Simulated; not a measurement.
One start relaxed at several levels (unnamed code in def2-TZVP with def2 ECPs; correlated levels with the program's default frozen cores; r2SCANh unrestricted, CAM-B3LYP unrestricted, MP2 restricted, CCSD(T) restricted): AgCl, multiplicity 1.

```xyz
2

Ag    -0.6629    -0.6165    -0.6213
Cl     0.6629     0.6165     0.6213
```
Charge 0, spin multiplicity 1.

MP2 started from a stationary point reached with r2SCANh/def2-TZVP with def2 ECPs; CCSD(T) started from a stationary point reached with r2SCANh/def2-TZVP with def2 ECPs. Bonds are judged by distance (1.2 times the sum of covalent radii, 1.32 for bridging hydrogen, 1.5 where pieces are held stiffly; atoms across a flat four-ring of two O, N, S or halogen bridges, and doubly bridged s-block atoms, are not joined).

| level | first stationary point | lowering from it (kcal/mol) | final structure | point group | Ag–Cl bonds (Å) | lowest mode (cm⁻¹) | rough cost (core-s, shared machine) |
|---|---|---|---|---|---|---|---|
| r2SCANh | minimum | 0.0 | same bonds | C∞v | 2.277 | 337 | 50 |
| CAM-B3LYP | minimum | 0.0 | same bonds | C∞v | 2.290 | 338 | 40 |
| MP2 | minimum | 0.0 | same bonds | C∞v | 2.261 | 348 | 30 (from a pre-relaxed start) |
| CCSD(T) | minimum | 0.0 | same bonds | C∞v | ? | ? | 600 (from a pre-relaxed start) |

Question: Estimate the withheld CCSD(T) entries.

Answer: 
- CCSD(T), Ag–Cl bonds (Å): 2.289
- CCSD(T), lowest mode (cm⁻¹): 336

Spin–orbit coupling is left out, which matters for heavy atoms.
r2SCANh, CAM-B3LYP, MP2: No other multiplicity that converged ends lower.
r2SCANh, CAM-B3LYP: At the end point <S²> = 0.00.
CCSD(T): Frozen orbitals beyond the core potentials: 5.
